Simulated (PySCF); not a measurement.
# Dipole response of At (astatine, neutral)

[Xe] 4f14 5d10 6s2 6p5, 2P determinant. All numbers are calculated (PySCF 2.14, scalar relativity through the core potential, in def2-QZVPPD with the def2 core potential (60 electrons)). Coupled (time-dependent) response in atomic units; α is the mean over directions.

| method | mean α (bohr³) | α xx, yy, zz | C₆ (like pair) | S(−4) |
| --- | --- | --- | --- | --- |
| B97-3 | 40.32 | 35.98, 42.49, 42.49 | 498.9 | 334.4 |

S(−4) is the Cauchy moment in α(ω) = α(0) + S(−4) ω² + …

Reference α: 42 ± 4 bohr³ (recommended; Schwerdtfeger and Nagle, table of static dipole polarizabilities (2023 update)). Published C₆: 351.0 (Gould and Bucko (2016)).

Spin-orbit coupling is absent.

α(iu) at B97-3:

| u (hartree) | α(iu) (bohr³) |
| --- | --- |
| 0 | 40.32 |
| 0.0500 | 39.51 |
| 0.100 | 37.32 |
| 0.200 | 31.02 |
| 0.300 | 24.83 |
| 0.500 | 16.10 |
| 0.750 | 10.26 |
| 1.00 | 7.178 |
| 1.50 | 4.240 |
| 2.00 | 2.892 |
| 3.00 | 1.648 |
| 5.00 | 0.7541 |

A single London oscillator, α(iu) = α/(1 + u²/ω²), gives C₆ = (3/4) ω α². Matching the computed C₆ needs ω = 4 × 498.9 / (3 × 40.32²) = 0.409 hartree.

The components differ because the open shell of this determinant is not spherical; for a pure term their mean is the scalar polarisability.

Energies and moments cover only the electrons outside the core potential. Spin-orbit coupling, absent here, splits the open shell strongly.
